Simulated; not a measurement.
## Nudged elastic band run: BBrCl₂H₂

Input:

```yaml
crystal:
  periodic: [false, false, false]
  atoms:
    - { symbol: B, position_ang: [-0.011095, 0.643712, -0.370642] }
    - { symbol: H, position_ang: [-0.007779, 0.860939, 0.795629] }
    - { symbol: Cl, position_ang: [1.504541, 0.534972, -1.236464] }
    - { symbol: Cl, position_ang: [-1.532066, 0.460337, -1.21431] }
    - { symbol: Br, position_ang: [0.093052, -3.057698, 1.419784] }
    - { symbol: H, position_ang: [0.089347, -2.527561, 2.725203] }
basis:
  gaussian: { orbitals: def2-SVP }
hamiltonian:
  xc: hf
neb:
  order_check: false
  images: 7
  f_tol: 0.5
  max_iterations: 60
  final_atoms:
    - { symbol: B, position_ang: [0.02310104, -0.68775231, -0.90401574] }
    - { symbol: H, position_ang: [0.00418624, 0.28646357, 2.82624418] }
    - { symbol: Cl, position_ang: [1.51228267, 0.20460686, -1.09166675] }
    - { symbol: Cl, position_ang: [-1.51016311, 0.13596823, -1.04699729] }
    - { symbol: Br, position_ang: [0.07114744, -2.56702845, -0.5495123] }
    - { symbol: H, position_ang: [0.03544572, -0.45755689, 2.88514789] }
  initial_path:
    images:
      - { positions_ang: [[-0.011095, 0.643712, -0.370642], [-0.007779, 0.860939, 0.795629], [1.504541, 0.534972, -1.236464], [-1.532066, 0.460337, -1.21431], [0.093052, -3.057698, 1.419784], [0.089347, -2.527561, 2.725203]] }
      - { positions_ang: [[-0.00852424, 0.48626318, -0.27267504], [-0.00561323, 0.63352873, 0.98670957], [1.53064632, 0.41451101, -1.15477879], [-1.55220817, 0.35783672, -1.13730395], [0.09469539, -2.85144027, 1.23188827], [0.07700393, -2.12599837, 2.46535995]] }
      - { positions_ang: [[-0.00595348, 0.32881436, -0.17470809], [-0.00344745, 0.40611846, 1.17779014], [1.55675164, 0.29405003, -1.07309358], [-1.57235034, 0.25533644, -1.0602979], [0.09633878, -2.64518255, 1.04399254], [0.06466086, -1.72443574, 2.20551689]] }
      - { positions_ang: [[-0.00338272, 0.17136554, -0.07674113], [-0.00128168, 0.17870819, 1.36887071], [1.58285696, 0.17358904, -0.99140837], [-1.59249251, 0.15283617, -0.98329185], [0.09798217, -2.43892482, 0.8560968], [0.0523178, -1.32287312, 1.94567384]] }
      - { positions_ang: [[-0.00081196, 0.01391672, 0.02122583], [0.00088409, -0.04870208, 1.55995127], [1.60896227, 0.05312805, -0.90972316], [-1.61263468, 0.05033589, -0.9062858], [0.09962555, -2.23266709, 0.66820107], [0.03997473, -0.92131049, 1.68583079]] }
      - { positions_ang: [[0.00516629, -0.16150054, -0.21008457], [0.00170963, 0.03508933, 1.8765245], [1.58479237, 0.09099775, -0.95520906], [-1.58701679, 0.07174397, -0.94146367], [0.09250602, -2.31625743, 0.36377273], [0.03884248, -0.80537209, 1.98566006]] }
      - { positions_ang: [[0.01114454, -0.3369178, -0.44139496], [0.00253517, 0.11888074, 2.19309773], [1.56062247, 0.12886745, -1.00069496], [-1.5613989, 0.09315206, -0.97664154], [0.0853865, -2.39984777, 0.05934439], [0.03771023, -0.68943369, 2.28548934]] }
      - { positions_ang: [[0.01712279, -0.51233505, -0.67270535], [0.00336071, 0.20267215, 2.50967095], [1.53645257, 0.16673715, -1.04618085], [-1.535781, 0.11456015, -1.01181941], [0.07826697, -2.48343811, -0.24508395], [0.03657797, -0.57349529, 2.58531862]] }
      - { positions_ang: [[0.02310104, -0.68775231, -0.90401574], [0.00418624, 0.28646357, 2.82624418], [1.51228267, 0.20460686, -1.09166675], [-1.51016311, 0.13596823, -1.04699729], [0.07114744, -2.56702845, -0.5495123], [0.03544572, -0.45755689, 2.88514789]] }
```

Run as:

```bash
$ dft run input.yaml --threads 1 --pin off --max-ram 2048MiB --backend cpu --events-out ev --progress --plain --runs-dir out
```

Output, in part (warnings, iteration lines, the closing report on the highest movable image, with atoms numbered from 0):

```
NEB end point (image 0): max|allowed force component| = 2.908e-2 eV/Å (the criterion of neb.relax_end_points is 1.000e-1)
NEB end point (image 8): max|allowed force component| = 1.308e-2 eV/Å (the criterion of neb.relax_end_points is 1.000e-1)
NEB iter   1: max|band force component| = 4.085e0 eV/Å  barrier→ = 3.8401 eV  barrier← = 3.9706 eV  Δτ_max = 0.2000 Å  (318 SCF iters)
NEB iter   2: max|band force component| = 2.508e0 eV/Å  barrier→ = 2.2847 eV  barrier← = 2.4152 eV  Δτ_max = 0.2000 Å  (240 SCF iters)
NEB iter   3: max|band force component| = 3.780e0 eV/Å  barrier→ = 1.9815 eV  barrier← = 2.1120 eV  Δτ_max = 0.0997 Å  (220 SCF iters)
NEB iter   4: max|band force component| = 2.591e0 eV/Å  barrier→ = 1.9360 eV  barrier← = 2.0666 eV  Δτ_max = 0.0509 Å  (228 SCF iters)
NEB iter   5: max|band force component| = 1.531e0 eV/Å  barrier→ = 1.9084 eV  barrier← = 2.0389 eV  Δτ_max = 0.1011 Å  (228 SCF iters)
NEB iter   6: max|band force component| = 2.694e0 eV/Å  barrier→ = 1.9125 eV  barrier← = 2.0430 eV  Δτ_max = 0.0509 Å  (228 SCF iters)
NEB iter   7: max|band force component| = 6.879e-1 eV/Å  barrier→ = 1.9210 eV  barrier← = 2.0515 eV  Δτ_max = 0.0636 Å  (233 SCF iters)
NEB iter   8: max|band force component| = 2.589e-1 eV/Å  barrier→ = 1.9177 eV  barrier← = 2.0482 eV  CI = image 4  Δτ_max = 0.0000 Å  (476 SCF iters)
Total energy: -95692.94186515 eV, -3516.6507505387 hartree
Atom 0 at     0.018723    -0.254425     0.067223 Å, force    -0.044079    -0.150636    -0.120674 eV/Å
Atom 1 at     0.010620     0.157979     1.307332 Å, force     0.022537    -0.078381     0.045710 eV/Å
Atom 2 at     1.544172     0.184787    -0.712748 Å, force    -0.014863    -0.062486     0.107246 eV/Å
Atom 3 at    -1.537199     0.119891    -0.688859 Å, force     0.027215    -0.066091     0.078097 eV/Å
Atom 4 at     0.069372    -2.458450     0.760261 Å, force    -0.006049     0.131739    -0.142528 eV/Å
Atom 5 at     0.030312    -0.835082     1.385992 Å, force     0.015239     0.225855     0.032151 eV/Å
Dipole moment:    -0.000361     0.202920     0.364303 e Å
```

The run converged. The threshold of 0.5 eV/Å is loose, so the images may lie well off the minimum-energy path. Neighbouring images differ by up to 1.4 eV, so the band resolves the path poorly. Another band between the same ends (7 images) ends at a top of the same energy, where a vibrational analysis finds 1 clearly imaginary mode. The orbitals stay closed-shell, which can raise the energy where a bond breaks towards radicals; this wasn't checked here.

Final band (atoms are numbered from 1 in the order of the input):

```json
{"image": "0", "path coordinate (Å)": "0.00", "energy (eV)": "0.00", "B1–H2 (Å)": "1.19", "Br5–H6 (Å)": "1.41", "B1–Br5 (Å)": "4.11"}
{"image": "1", "path coordinate (Å)": "0.74", "energy (eV)": "0.02", "B1–H2 (Å)": "1.19", "Br5–H6 (Å)": "1.41", "B1–Br5 (Å)": "3.68"}
{"image": "2", "path coordinate (Å)": "1.48", "energy (eV)": "0.11", "B1–H2 (Å)": "1.20", "Br5–H6 (Å)": "1.41", "B1–Br5 (Å)": "3.40"}
{"image": "3", "path coordinate (Å)": "2.22", "energy (eV)": "0.53", "B1–H2 (Å)": "1.19", "Br5–H6 (Å)": "1.43", "B1–Br5 (Å)": "2.97"}
{"image": "4", "path coordinate (Å)": "2.96", "energy (eV)": "1.92", "B1–H2 (Å)": "1.31", "Br5–H6 (Å)": "1.74", "B1–Br5 (Å)": "2.31"}
{"image": "5", "path coordinate (Å)": "3.69", "energy (eV)": "0.66", "B1–H2 (Å)": "1.93", "Br5–H6 (Å)": "2.32", "B1–Br5 (Å)": "1.98"}
{"image": "6", "path coordinate (Å)": "4.43", "energy (eV)": "0.01", "B1–H2 (Å)": "2.64", "Br5–H6 (Å)": "2.89", "B1–Br5 (Å)": "1.92"}
{"image": "7", "path coordinate (Å)": "5.16", "energy (eV)": "-0.11", "B1–H2 (Å)": "3.29", "Br5–H6 (Å)": "3.26", "B1–Br5 (Å)": "1.91"}
{"image": "8", "path coordinate (Å)": "5.89", "energy (eV)": "-0.13", "B1–H2 (Å)": "3.86", "Br5–H6 (Å)": "4.03", "B1–Br5 (Å)": "1.91"}
```

Run time: 75 s on 1 thread of Intel(R) Xeon(R) 6975P-C (Granite Rapids) (shared host), peak memory 0.21 GiB.
